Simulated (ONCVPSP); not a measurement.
# U: ONCV pseudisation with PBE, scalar-relativistic reference atom.

- Element: U (Z = 92)
- Generator: ONCVPSP 4.0.1
- Type: optimised norm-conserving Vanderbilt (ONCV)
- Functional: PBE
- Relativity: scalar-relativistic
- Frozen core: [Xe] 4f14 5d10
- Valence charge: 14
- Reference configuration: 5f2.5 6s2 6p6 6d1.5 7s2
- Partial waves: 6s+7s: rc 2.60 bohr, ncon 4, nbas 8, qcut 5.1 1/bohr, 3 projectors, debl 3.9 Ha; 6p: rc 3.10 bohr, ncon 4, nbas 7, qcut 4.3 1/bohr, 2 projectors, debl 1.6 Ha; 6d: rc 4.00 bohr, ncon 3, nbas 8, qcut 4.7 1/bohr, 2 projectors, debl 2.8 Ha; 5f: rc 1.65 bohr, ncon 3, nbas 7, qcut 11.9 1/bohr, 2 projectors, debl 1.5 Ha
- Local potential: polynomial inside 1.15 bohr (lpopt 5, dvloc0 0 Ha)
- Core correction: none

What the tests gave:

- Cutoffs needed: 46 Ha and 52 Ha (the cutoffs (Ha) at which the residual kinetic energy of the hardest occupied pseudo-wave falls to 1 and 0.1 mHa per electron)
- Ghost test: ghosts flagged at negative energy: s at -119.7 eV, p at -57.3 eV; GHOST(+) flagged for d at 69.1 eV; a true bound ghost makes a file unfit for plane-wave use
- Largest excitation error: -22 meV (all-electron minus pseudo) for 5f3 6s2 6p6 6d1 7s2, out of 4 test configurations

Generation and tests took about 5.8 s on one core of a shared server CPU.
